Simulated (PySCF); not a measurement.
# GeBH11N6

The system: GeBH11N6, a molecule drawn as a unit of a network glass or zeolite (built as: B3 Ge, NH2 ends, N bridges); neutral, singlet. The structure, one conformer, was relaxed in the gas phase by PBE0-D3(BJ)/def2-SVP. No frequency run checks that it is a minimum.

SMILES: NB(N)[NH][Ge]([NH2])([NH2])[NH2]

| atom | x (Å) | y (Å) | z (Å) |
| --- | --- | --- | --- |
| N1 | -2.165 | -0.035 | 0.259 |
| Ge2 | -0.596 | -0.979 | 0.237 |
| N3 | -0.764 | -2.684 | -0.415 |
| N4 | -0.104 | -0.943 | 2.003 |
| N5 | 0.541 | -0.126 | -0.902 |
| B6 | 0.957 | 1.237 | -0.669 |
| N7 | 2.095 | 1.780 | -1.336 |
| N8 | 0.211 | 2.003 | 0.286 |
| H9 | -2.653 | 0.003 | -0.631 |
| H10 | -2.812 | -0.311 | 0.993 |
| H11 | -1.397 | -3.272 | 0.120 |
| H12 | 0.117 | -3.182 | -0.519 |
| H13 | 0.163 | 0.005 | 2.268 |
| H14 | 0.687 | -1.549 | 2.205 |
| H15 | 0.891 | -0.635 | -1.703 |
| H16 | 2.385 | 2.741 | -1.240 |
| H17 | 2.754 | 1.207 | -1.841 |
| H18 | -0.771 | 1.773 | 0.420 |
| H19 | 0.439 | 2.964 | 0.494 |

Shieldings: GIAO PBE0/pcSseg-1. Shifts are against computed references at the same level: H TMS (σ 31.27 ppm). Core levels by delta-SCF with SCAN, pcX-2 on the ionised atom and pcseg-1 elsewhere, spin-free X2C; from the vacuum level, for chosen atoms.

**Question.** Give the NMR and core-level values of the distinct atoms.

**Answer.** 
| atoms | bonded to | σ (ppm) | δ (ppm) | core level (eV) |
| --- | --- | --- | --- | --- |
| N1 | 1 Ge + 2 H | 238.2 | - | 1s 404.07 |
| Ge2 | 4 N | 1271.8 | - | - |
| N3 | 1 Ge + 2 H | 247.9 | - | - |
| N4 | 1 Ge + 2 H | 239.0 | - | - |
| N5 | 1 B + 1 Ge + 1 H | 207.3 | - | 1s 403.30 |
| B6 | 3 N | 77.5 | - | 1s 195.44 |
| N7 | 1 B + 2 H | 217.1 | - | 1s 404.23 |
| N8 | 1 B + 2 H | 215.9 | - | 1s 403.82 |
| H9 | 1 N | 31.27 | 0.00 | - |
| H10 | 1 N | 30.98 | 0.28 | - |
| H11 | 1 N | 31.46 | -0.20 | - |
| H12 | 1 N | 31.47 | -0.20 | - |
| H13 | 1 N | 30.11 | 1.16 | - |
| H14 | 1 N | 31.83 | -0.57 | - |
| H15 | 1 N | 30.19 | 1.07 | - |
| H16 | 1 N | 29.93 | 1.34 | - |
| H17 | 1 N | 30.03 | 1.24 | - |
| H18 | 1 N | 27.33 | 3.94 | - |
| H19 | 1 N | 30.20 | 1.07 | - |

Values are those of this one static structure; atoms that internal rotation interchanges would show their mean in an NMR spectrum.

**Question.** Which of N1, N5, N7, N8 holds its core electrons tightest, and by how much against the loosest?

**Answer.** N7 (bonded to 1 B + 2 H), by 0.94 eV over N5 (bonded to 1 B + 1 Ge + 1 H).

**Question.** By CAM-B3LYP/def2-SVPD (TDDFT singlets, Tamm-Dancoff triplets, ionisation by delta-SCF), where does absorption start, and what does vertical ionisation take?

**Answer.** The lowest singlet lies at 5.89 eV (f 0.003), the strongest of the first 6 at 6.73 eV (f 0.092), the lowest triplet at 5.68 eV; vertical ionisation takes 8.72 eV.

Shieldings and excitations lack spin-orbit coupling, which matters at and next to atoms heavier than Zn.

Cost: 3 timed runs behind this (inputs of 19 atoms) took 34 s to 8.1 min of wall time each, on one thread of Arm Neoverse V2. For example: PBE0/pcSseg-1 NMR shielding, 34 s; TDDFT CAM-B3LYP/def2-SVPD, 8.1 min. This isn't a like-for-like benchmark. The hosts were shared, so the times are rough.
